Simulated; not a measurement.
Reaction (ligand exchange at a Zn–N bond): `[NH2][Zn][SH]` + CH₃SH → `C[S][Zn][SH]` + NH₃

Program: an electronic-structure code. Geometries: PBE0-D4/def2-TZVP. ΔE: electronic, gas phase. CCSD(T)/CBS is the MP2 limit (def2-TZVPP, def2-QZVPP) plus CCSD(T) − MP2 in def2-TZVPP, frozen cores. This one scheme is used for every species. DFT in def2-TZVPP. B3LYP here is the variant with VWN-RPA as its local correlation; programs differ in this. Scalar relativity is left out up to krypton. One conformer a species, not always the lowest.

`[NH2][Zn][SH]`:

Cartesian coordinates in Å:
```
N 1.354 0.518 -0.467
Zn -0.134 -0.395 0.025
S -1.806 -1.646 0.564
H 1.297 1.109 -1.283
H 1.864 1.012 0.251
H -2.575 -0.598 0.910
```

CH₃SH:

Z-matrix (Å, degrees):
```
C
S 1 1.806
H 1 1.089 2 111.5
H 1 1.089 2 111.5 3 -123.8
H 1 1.090 2 106.2 3 118.1
H 2 1.342 1 97.1 3 61.9
```

`C[S][Zn][SH]`:

```xyz
8

C    -1.239    1.153    0.197
S     0.354    1.022    1.077
Zn    1.348   -0.561   -0.003
S     2.368   -2.129   -1.092
H    -1.800    1.941    0.700
H    -1.811    0.229    0.258
H    -1.102    1.438   -0.845
H     1.882   -3.093   -0.292
```

NH₃:

Z-matrix (Å, degrees):
```
N
H 1 1.013
H 1 1.013 2 107.1
H 1 1.013 2 107.1 3 -114.5
```

Question: Is it downhill or uphill in electronic energy at CCSD(T)/CBS, and by how much? (An estimate is asked.)

Answer: Computed: Downhill: ΔE = -70.9 kJ/mol.

Question: What do these levels give: CAM-B3LYP-D4, revPBE, PBE0, B3LYP, HF/def2-TZVPP, CCSD(T)/def2-TZVPP? (Estimate.)

Answer: the program gave: CAM-B3LYP-D4 -64.5, revPBE -69.8, PBE0 -72.1, B3LYP -66.7, HF/def2-TZVPP -74.7, CCSD(T)/def2-TZVPP -64.5 kJ/mol.

Largest T1 diagnostic among the species: 0.015.

From BLYP to BHLYP (50 % exact exchange), in def2-TZVPP and without D4, ΔE moves by −5.8 kJ/mol. In def2-TZVPP, CCSD(T) changes the Hartree–Fock value by +10.3 kJ/mol (the triples alone add −0.3 kJ/mol) and MP2 changes it by +9.9 kJ/mol.

Wall-clock times of runs on species here (4 to 8 atoms): PBE0-D4/def2-TZVPP single point (4 runs), 0.35 to 2.9 s each; CAM-B3LYP-D4/def2-TZVPP single point (4 runs), 0.45 to 3.1 s each; B3LYP-D4/def2-TZVPP single point (4 runs), 0.5 to 4.2 s each; PBE0-D4/def2-TZVP relaxation (4 runs), 2.4 to 59 s each; CCSD(T)/def2-QZVPP single point (2 runs), 10 to 14 s each; PBE0-D4/def2-TZVP vibrational analysis (4 runs), 7.5 to 87 s each. They ran on 2 to 4 threads of various AMD EPYC, Arm Neoverse and Intel Xeon processors (where recorded). Some hosts were shared, so the times are rough. The program was a development build.
